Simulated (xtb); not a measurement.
C4H11Ge, charge +1, singlet, from a rough starting geometry (a state made from the parent by changing its charge); xtb with GFN2-xTB.

Here is a job for xtb.
```
$ xtb mol.xyz --gfn 2 --chrg 1 --opt vtight --json

# file mol.xyz
16

C     -1.43338877    -0.37975526     1.26563762
C     -0.24599571    -0.46056837     0.24767087
C     -0.84916558    -0.31387569    -1.17232218
C      0.71887794     0.65047846     0.49685708
Ge     2.28275020     0.60387165    -0.69934356
H     -2.12467742    -1.19511984     1.14661565
H     -1.94384141     0.49457211     1.20825889
H     -0.98597246    -0.51698011     2.27698679
H      0.22691674    -1.40596896     0.29824680
H     -1.48619859     0.54621547    -1.25862863
H     -0.04062246    -0.30036017    -1.89082358
H     -1.50747600    -1.18236127    -1.42105947
H      1.11037678     0.59839978     1.51797146
H      0.23304305     1.69928055     0.42981435
H      3.41024706     1.65354960    -0.70675692
H      2.63597703    -0.61669932    -1.70012275
```

### Question
Write the output that xtb gives for this input, abridged.

### Answer

```
   ID    Z sym.   atoms
    1    6 C      1-4
    2   32 Ge     5
    3    1 H      6-16

           -------------------------------------------------
          |                Calculation Setup                |
           -------------------------------------------------

           -------------------------------------------------
          |                 G F N 2 - x T B                 |
           -------------------------------------------------

          ...................................................
          :                      SETUP                      :
          :.................................................:
          :  # basis functions                  37          :
          :  # atomic orbitals                  36          :
          :  # shells                           22          :
          :  # electrons                        30          :
          :  max. iterations                   250          :
          :  Hamiltonian                  GFN2-xTB          :
          :  restarted?                      false          :
          :  GBSA solvation                  false          :
          :  PC potential                    false          :
          :  electronic temp.          300.0000000     K    :
          :  accuracy                    1.0000000          :
          :  -> integral cutoff          0.2500000E+02      :
          :  -> integral neglect         0.1000000E-07      :
          :  -> SCF convergence          0.1000000E-05 Eh   :
          :  -> wf. convergence          0.1000000E-03 e    :
          :  Broyden damping             0.4000000          :
          :  net charge                          1          :
          :  unpaired electrons                  0          :
          ...................................................

 iter      E             dE          RMSdq      gap      omega  full diag
   1    -15.7315645 -0.157316E+02  0.116E+01    2.12       0.0  T
   2    -15.7413577 -0.979314E-02  0.547E+00    3.91       1.0  T
   3    -15.7354904  0.586730E-02  0.704E+00    1.48       1.0  T
   4    -15.8337289 -0.982386E-01  0.899E-01    2.40       1.0  T
   5    -15.8339523 -0.223396E-03  0.754E-01    2.29       1.0  T
   6    -15.8346148 -0.662423E-03  0.283E-01    2.41       1.0  T
   7    -15.8348625 -0.247768E-03  0.230E-02    2.50       1.1  T
   8    -15.8348630 -0.467308E-06  0.119E-02    2.49       2.1  T
   9    -15.8348631 -0.106826E-06  0.452E-03    2.49       5.5  T
[...]
 * total energy  :   -15.6342113 Eh     change       -0.3314182E-05 Eh
 * total energy  :   -15.6342149 Eh     change       -0.3630646E-05 Eh
 * total energy  :   -15.6342194 Eh     change       -0.4471859E-05 Eh
 * total energy  :   -15.6342235 Eh     change       -0.4078732E-05 Eh
 * total energy  :   -15.6342262 Eh     change       -0.2695470E-05 Eh
 * total energy  :   -15.6342282 Eh     change       -0.2038921E-05 Eh
 * total energy  :   -15.6342294 Eh     change       -0.1184997E-05 Eh
 * total energy  :   -15.6342300 Eh     change       -0.6324925E-06 Eh
 * total energy  :   -15.6342303 Eh     change       -0.3195343E-06 Eh
 * total energy  :   -15.6342305 Eh     change       -0.1765507E-06 Eh
 * total energy  :   -15.6342307 Eh     change       -0.1329059E-06 Eh
 * total energy  :   -15.6342308 Eh     change       -0.9604005E-07 Eh
   *** GEOMETRY OPTIMIZATION CONVERGED AFTER 37 ITERATIONS ***
         :: total energy             -15.634230754690 Eh    ::
[...]

 ---------------------------------------------------------------------------
     #   Z sym  total        # sym  WBO       # sym  WBO       # sym  WBO
 ---------------------------------------------------------------------------
     1   6 C    3.975 --     2 C    0.991     7 H    0.982     8 H    0.981
                             6 H    0.971
     2   6 C    3.983 --     3 C    1.008     1 C    0.991     4 C    0.966
                             9 H    0.947
     3   6 C    3.985 --     2 C    1.008    12 H    0.970    10 H    0.967
                            11 H    0.884     5 Ge   0.118
     4   6 C    3.968 --     2 C    0.966    13 H    0.917     5 Ge   0.914
                            14 H    0.912    15 H    0.109    16 H    0.106
     5  32 Ge   2.922 --     4 C    0.914    16 H    0.783    15 H    0.773
                             3 C    0.118
     6   1 H    0.992 --     1 C    0.971
     7   1 H    0.995 --     1 C    0.982
     8   1 H    0.995 --     1 C    0.981
     9   1 H    0.994 --     2 C    0.947
    10   1 H    0.993 --     3 C    0.967
    11   1 H    0.996 --     3 C    0.884
    12   1 H    0.990 --     3 C    0.970
    13   1 H    0.983 --     4 C    0.917
    14   1 H    0.982 --     4 C    0.912
    15   1 H    0.978 --     5 Ge   0.773     4 C    0.109
    16   1 H    0.988 --     5 Ge   0.783     4 C    0.106
 ---------------------------------------------------------------------------

Topologies differ in total number of bonds
Writing topology from bond orders to xtbtopo.mol

molecular dipole:
                 x           y           z       tot (Debye)
 q only:        2.012       0.595      -0.623
   full:        2.417       0.726      -0.655       6.628
molecular quadrupole (traceless):
                xx          xy          yy          xz          yz          zz
 q only:        8.921       4.660      -5.863      -6.060      -1.389      -3.058
  q+dip:       10.493       5.075      -5.505      -6.189      -1.616      -4.987
   full:       10.792       5.718      -6.464      -4.062      -0.992      -4.328

optimized geometry written to: xtbopt.xyz

           -------------------------------------------------
          | TOTAL ENERGY              -15.634230754690 Eh   |
          | GRADIENT NORM               0.000037890013 Eh/α |
          | HOMO-LUMO GAP               2.781258676178 eV   |
           -------------------------------------------------

normal termination of xtb
```
